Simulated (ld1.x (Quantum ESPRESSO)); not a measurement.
**What one change does to a pseudopotential (Es, TM)**

Es (Z = 99), norm-conserving Troullier–Martins (Kleinman–Bylander form), made with ld1.x (Quantum ESPRESSO) 7.5 (PBE, scalar-relativistic). Core [Xe] 4f14 5d10, reference 5f11 6s2 6p6 6d0 7s0 7p0 (charge +2). Waves: 6s (bound): rc 1.75 bohr; 6p (bound): rc 1.80 bohr; 5f (bound): rc 0.90 bohr; 6d (bound, empty): rc 2.40 bohr. Local part: the d channel. Core correction: a·sin(br)/r model core inside 0.60 bohr.

Change: wave 6s (bound): rc 1.75 bohr becomes 6s (bound): rc 2.44 bohr.

Cutoffs: the cutoffs (Ry, on a coarse ladder) from which the occupation-weighted sum of valence levels, in a spherical-Bessel basis at the reference potential, stays within 10 and 1 mRy of its value at 400 Ry; they do not see the model core or the augmentation charge, which bear on the density cutoff. Errors are all-electron minus pseudo energies relative to the spin-unpolarised reference configuration.

**Question.** How do hardness, ghosts and transferability respond?

**Answer.** The potential gets neither clearly harder nor softer (230 Ry and 300 Ry → 230 Ry and 300 Ry); the f channel sets the loose cutoff, while the largest relative change is in s, which becomes softer; of the 7 tests that both files solve, the error grows in 6 and shrinks in 1 by more than 15 % and 0.3 meV (median size 853.6 → 1285.5 meV); neither file shows a bound ghost at the reference potential, the only one tested.

| quantity | base | changed |
| --- | --- | --- |
| cutoff, loose | 230 Ry | 230 Ry |
| cutoff, tight | 300 Ry | 300 Ry |
| loose cutoff by channel (10 mRy a level) | s 45 Ry, p 30 Ry, f 200 Ry | s 15 Ry, p 30 Ry, f 200 Ry |
| bound ghosts | none | none |
| error for 5f11 6s2 6p6 6d0 7s2 7p0, meV [ΔE -19.14 eV] | +1124 | +1686 |
| error for 5f11 6s2 6p6 6d0 7s1 7p0, meV [ΔE -12.48 eV] | +770 | +1133 |
| error for 5f10 6s2 6p6 6d0 7s0 7p0, meV [ΔE 26.35 eV] | -23 | -8.4 |
| error for 5f11 6s2 6p6 6d0.5 7s1.5 7p0, meV [ΔE -17.46 eV] | +854 | +1286 |
| error for 5f10 6s2 6p6 6d0 7s2 7p0, meV [ΔE -8.54 eV] | +2302 | +3137 |
| error for 5f10 6s2 6p6 6d1 7s1 7p0, meV [ΔE -5.98 eV] | +1064 | +1482 |
| error for 5f11 6s2 6p6 6d1 7s1 7p0, meV [ΔE -15.77 eV] | +575 | +867 |

Changed file: These tests converged, but a pseudo level misses the all-electron one widely, so the file describes the atom poorly there or has found another state: 5f11 6s2 6p6 6d0 7s2 7p0: 5f by 1.2 eV (a node warning on the way); 5f10 6s2 6p6 6d0 7s0 7p0: empty 7s by 2.5 eV.

Of two timed runs behind this, the shorter took 3.2 s of wall time and the longer 4.8 s, on one thread (processor not recorded).
